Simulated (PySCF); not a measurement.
I3Sn, charge +1, singlet, geometry from GFN2-xTB of the parent state (such geometries of metal compounds can be far from the true shape) (a state made from the parent by changing its charge) (core potentials on I, Sn); DF-TPSS/def2-SV(P) run with PySCF.

Here is a job for PySCF.
```python
from pyscf import gto, scf, dft

mol = gto.M(
    atom='''
Sn    0.196530    0.571490    0.381762
I     2.431866   -0.564879   -0.827202
I    -0.997166   -1.308867    2.051792
I    -1.620106    1.334605   -1.584742
''',
    basis='def2-sv(p)',
    ecp={'I': 'def2-sv(p)', 'Sn': 'def2-sv(p)'},
    charge=1,
    spin=0,
    verbose=4,
)

mf = dft.RKS(mol)
mf.xc = 'tpss'
mf = mf.density_fit(auxbasis='def2-universal-jkfit')
mf.kernel()
```

What the program printed (banner, timings and long lists left out):

```
PySCF version 2.14.0

[INPUT] verbose = 4
[INPUT] num. atoms = 4
[INPUT] num. electrons = 96
[INPUT] charge = 1
[INPUT] spin (= nelec alpha-beta = 2S) = 0
[INPUT] symmetry False subgroup None
[INPUT] Mole.unit = angstrom
[INPUT] Symbol           X                Y                Z      unit          X                Y                Z       unit  Magmom
[INPUT]  1 Sn     0.196530000000   0.571490000000   0.381762000000 AA    0.371387875261   1.079959582928   0.721425624766 Bohr   0.0
[INPUT]  2 I      2.431866000000  -0.564879000000  -0.827202000000 AA    4.595560711642  -1.067466603518  -1.563185229692 Bohr   0.0
[INPUT]  3 I     -0.997166000000  -1.308867000000   2.051792000000 AA   -1.884370640728  -2.473400163481   3.877324944574 Bohr   0.0
[INPUT]  4 I     -1.620106000000   1.334605000000  -1.584742000000 AA   -3.061556632765   2.522037934475  -2.994728358095 Bohr   0.0

nuclear repulsion = 532.256396144529
number of shells = 40
number of NR pGTOs = 244
number of NR cGTOs = 104
basis = def2-sv(p)
ecp = {'I': 'def2-sv(p)', 'Sn': 'def2-sv(p)'}

******** <class 'pyscf.df.df_jk.DFRKS'> ********
method = DFRKS
initial guess = minao
damping factor = 0
level_shift factor = 0
DIIS = <class 'pyscf.scf.diis.CDIIS'>
diis_start_cycle = 1
diis_space = 8
diis_damp = 0
SCF conv_tol = 1e-09
SCF conv_tol_grad = None
SCF max_cycles = 50
direct_scf = False
XC library pyscf.dft.libxc version 7.1.2
    S. Lehtola, C. Steigemann, M. J. T. Oliveira, and M. A. L. Marques,  SoftwareX 7, 1–5 (2018)
XC functionals = tpss
    J. Tao, J. P. Perdew, V. N. Staroverov, and G. E. Scuseria,  Phys. Rev. Lett. 91, 146401 (2003)
    J. P. Perdew, J. Tao, V. N. Staroverov, and G. E. Scuseria,  J. Chem. Phys. 120, 6898 (2004)
    J. Tao, J. P. Perdew, V. N. Staroverov, and G. E. Scuseria,  Phys. Rev. Lett. 91, 146401 (2003)
    J. P. Perdew, J. Tao, V. N. Staroverov, and G. E. Scuseria,  J. Chem. Phys. 120, 6898 (2004)
radial grids:
    Treutler-Ahlrichs [JCP 102, 346 (1995); DOI:10.1063/1.469408] (M4) radial grids

becke partition: Becke, JCP 88, 2547 (1988); DOI:10.1063/1.454033
pruning grids: <function nwchem_prune>
grids dens level: 3
symmetrized grids: False
atomic radii adjust function: <function treutler_atomic_radii_adjust>
small_rho_cutoff = 0
Set gradient conv threshold to 3.16228e-05
Initial guess from minao.
tot grids = 87832
init E= -989.753789974206
  HOMO = -1.87602064025343  LUMO = -1.86619660103675  gap/eV = 0.26733
cycle= 1 E= -1102.72765617584  delta_E= -113  |g|= 5.47  |ddm|= 16.5

WARN: HOMO -0.14309187691479 == LUMO -0.143076093941752

cycle= 2 E= -1103.92979893149  delta_E= -1.2  |g|= 3.85  |ddm|= 13.8
  HOMO = -0.450251374429056  LUMO = -0.415338195786157  gap/eV = 0.95004
cycle= 3 E= -1106.5502851625  delta_E= -2.62  |g|= 0.748  |ddm|= 6.14
  HOMO = -0.371764123376073  LUMO = -0.366296058959317  gap/eV = 0.14879
cycle= 4 E= -1105.79194286769  delta_E= 0.758  |g|= 1.37  |ddm|= 3.78
  HOMO = -0.384972076032221  LUMO = -0.378828371329581  gap/eV = 0.16718
cycle= 5 E= -1106.63375232693  delta_E= -0.842  |g|= 0.522  |ddm|= 3.13
  HOMO = -0.389830591175641  LUMO = -0.378748189786975  gap/eV = 0.30157
cycle= 6 E= -1106.68222711479  delta_E= -0.0485  |g|= 0.437  |ddm|= 2.12
  HOMO = -0.41178236068859  LUMO = -0.389582718909607  gap/eV = 0.60408
cycle= 7 E= -1106.79382668158  delta_E= -0.112  |g|= 0.0888  |ddm|= 1.36
  HOMO = -0.413190052303761  LUMO = -0.396667311812255  gap/eV = 0.44961
cycle= 8 E= -1106.7962623977  delta_E= -0.00244  |g|= 0.062  |ddm|= 0.438
  HOMO = -0.412976908406963  LUMO = -0.396701462771059  gap/eV = 0.44288
cycle= 9 E= -1106.79767554884  delta_E= -0.00141  |g|= 0.0459  |ddm|= 0.302
  HOMO = -0.413573340769668  LUMO = -0.395837507144738  gap/eV = 0.48262
cycle= 10 E= -1106.79879148462  delta_E= -0.00112  |g|= 0.0155  |ddm|= 0.144
  HOMO = -0.413507696467795  LUMO = -0.395982459928634  gap/eV = 0.47689
cycle= 11 E= -1106.79889738089  delta_E= -0.000106  |g|= 0.00285  |ddm|= 0.0336
  HOMO = -0.41343562503709  LUMO = -0.395975107605372  gap/eV = 0.47512
cycle= 12 E= -1106.79890182993  delta_E= -4.45e-06  |g|= 0.000738  |ddm|= 0.00859
  HOMO = -0.413469836851768  LUMO = -0.396010140285516  gap/eV = 0.47510
cycle= 13 E= -1106.7989021153  delta_E= -2.85e-07  |g|= 0.000187  |ddm|= 0.00271
  HOMO = -0.413470079580989  LUMO = -0.396005397499229  gap/eV = 0.47524
cycle= 14 E= -1106.79890213163  delta_E= -1.63e-08  |g|= 6.59e-05  |ddm|= 0.000527
  HOMO = -0.413467032012635  LUMO = -0.396004633018875  gap/eV = 0.47518
cycle= 15 E= -1106.79890213403  delta_E= -2.41e-09  |g|= 8.56e-06  |ddm|= 0.000234
  HOMO = -0.413467262171197  LUMO = -0.396004858717676  gap/eV = 0.47518
cycle= 16 E= -1106.79890213407  delta_E= -3.52e-11  |g|= 2.1e-06  |ddm|= 3.1e-05
  HOMO = -0.413467190275521  LUMO = -0.396004759567035  gap/eV = 0.47518
Extra cycle  E= -1106.79890213404  delta_E= 2.5e-11  |g|= 6.96e-06  |ddm|= 2.71e-05
converged SCF energy = -1106.79890213404
```
